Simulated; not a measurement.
System: trifluoro(methyl)silane, CH$_{3}$F$_{3}$Si, net charge 0, singlet state. 
Geometry from a B3LYP-D3(BJ)/def2-TZVP optimisation:
```
Si
F 1 1.5847
F 1 1.5847 2 107.11
F 1 1.5847 2 107.11 3 114.64
C 1 1.8327 2 111.74 3 -122.68
H 5 1.0910 1 110.56 2 -60.00
H 5 1.0910 6 108.36 1 -121.31
H 5 1.0910 6 108.36 7 -117.39
```
Charge 0, spin multiplicity 1.

Property: vertical triplet-singlet gap (E(triplet) - E(singlet); each state is the SCF solution reached for its spin; the molecule has degenerate orbitals, so one determinant may break the symmetry), in kcal/mol. Cores are frozen in the correlated levels unless marked. UHF or UKS for open shells. No spin-orbit coupling. No relativistic terms. CBS(X,Y): correlation extrapolated as X^-3; Hartree-Fock from the larger set.

```tsv
level	program	vertical triplet-singlet gap (kcal/mol)
HF/aug-cc-pV(T+d)Z	unnamed code	208.5
```

Task: Predict the CCSD(T)/CBS(aug-cc-pV(T+d)Z,aug-cc-pV(Q+d)Z) result.

Result: 216.0 kcal/mol, so HF/aug-cc-pV(T+d)Z differs from it by -7.5 kcal/mol.
